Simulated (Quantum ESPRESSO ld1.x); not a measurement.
Species: No IV. Configuration: [Rn] 5f13. Calculated with ld1.x of Quantum ESPRESSO 7.5: Dirac Kohn-Sham, revPBE, spin-unpolarised, spherical densities, point nucleus; open shells are shared between the two j in proportion to 2j + 1.

Normalised radial functions P(r) = r R(r) (large component), r in bohr:

| r | 5p3/2 | 5d5/2 | 5f7/2 |
|---|---|---|---|
| 0.00137 | 0.0083 | 0.0001 | 0.0000 |
| 0.001842 | 0.0140 | 0.0001 | 0.0000 |
| 0.002457 | 0.0231 | 0.0003 | 0.0000 |
| 0.003303 | 0.0382 | 0.0008 | 0.0000 |
| 0.004441 | 0.0623 | 0.0017 | 0.0000 |
| 0.005923 | 0.0982 | 0.0038 | 0.0000 |
| 0.007963 | 0.1522 | 0.0084 | 0.0001 |
| 0.01071 | 0.2265 | 0.0182 | 0.0003 |
| 0.01428 | 0.3153 | 0.0373 | 0.0008 |
| 0.0192 | 0.4075 | 0.0749 | 0.0024 |
| 0.02581 | 0.4616 | 0.1421 | 0.0066 |
| 0.03442 | 0.4165 | 0.2462 | 0.0168 |
| 0.04628 | 0.2046 | 0.3896 | 0.0413 |
| 0.06173 | -0.1615 | 0.5246 | 0.0916 |
| 0.083 | -0.5402 | 0.5566 | 0.1871 |
| 0.1116 | -0.5892 | 0.3422 | 0.3334 |
| 0.1488 | -0.0938 | -0.1395 | 0.4919 |
| 0.2001 | 0.6666 | -0.6680 | 0.5707 |
| 0.269 | 0.8353 | -0.7306 | 0.4236 |
| 0.3588 | -0.0041 | -0.0819 | 0.0049 |
| 0.4824 | -1.1619 | 0.8931 | -0.5683 |
| 0.6486 | -1.4914 | 1.3773 | -0.9882 |
| 0.865 | -0.9658 | 1.1172 | -1.0558 |
| 1.163 | -0.3493 | 0.5601 | -0.8434 |
| 1.551 | -0.0729 | 0.1827 | -0.5465 |
| 2.086 | -0.0072 | 0.0342 | -0.2834 |
| 2.804 | -0.0003 | 0.0033 | -0.1149 |
| 3.74 | 0.0000 | 0.0001 | -0.0350 |
| 5.028 | 0.0000 | 0.0000 | -0.0063 |

5p3/2: eigenvalue -307.70 eV, 3 radial nodes at r = 0.0549, 0.154, 0.358 bohr, <r> = 0.644 bohr, 90 % of the charge inside 0.914 bohr. 5d5/2: eigenvalue -170.81 eV, 2 radial nodes at r = 0.138, 0.368 bohr, <r> = 0.728 bohr, 90 % of the charge inside 1.06 bohr. 5f7/2: eigenvalue -35.153 eV, 1 radial node at r = 0.360 bohr, <r> = 1.03 bohr, 90 % of the charge inside 1.63 bohr.

Run time: the run behind this took 2.2 s of wall time on one thread (processor not recorded).
